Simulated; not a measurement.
C$_{2}$H$_{7}$FSi$_{2}$, SMILES `F[Si]1([SiH3])CC1` at its PBE0-D4/def2-TZVP geometry, where that method's forces vanish. Total charge 0; spin multiplicity 1.

```xyz
12

F     0.7206    1.9991    0.8752
Si    0.2187    0.6037    0.2639
Si    1.5424   -0.1314   -1.4924
C    -1.5736    0.2333    0.3915
C    -0.6652   -0.5351    1.3988
H     1.5331    0.8432   -2.6142
H     0.9587   -1.4201   -1.9507
H     2.9437   -0.3518   -1.0498
H    -2.2280    0.9796    0.8325
H    -2.0738   -0.3627   -0.3651
H    -0.5979   -1.6107    1.2705
H    -0.7787   -0.2470    2.4398
```

Problem. What forces (eV/Å) does B3LYP-D4/def2-TZVPP give on these atoms? (Best estimate.)

Solution. The calculation gave: 
```
F1   0.072  0.190  0.081
Si2  0.029 -0.100 -0.106
Si3  0.071 -0.044 -0.096
C4  -0.243  0.105 -0.144
C5   0.092 -0.179  0.224
H6   0.006 -0.065  0.066
H7   0.043  0.080  0.023
H8  -0.085  0.012 -0.037
H9   0.018 -0.060 -0.035
H10  0.012  0.041  0.055
H11 -0.014  0.063  0.027
H12 -0.002 -0.042 -0.058
```

B3LYP here is the variant with VWN-RPA as its local correlation; programs differ in this.

Wall times of runs on this molecule (12 atoms): PBE0-D4/def2-TZVPP single point, 4.1 s; B3LYP-D4/def2-TZVPP single point, 6.5 s; PBE0-D4/def2-TZVP relaxation, 42 s; PBE0-D4/def2-TZVP vibrational analysis, 3.7 min. They ran on 4 threads of Arm Neoverse V1. The hosts were shared, so the times are rough. The program was a development build.
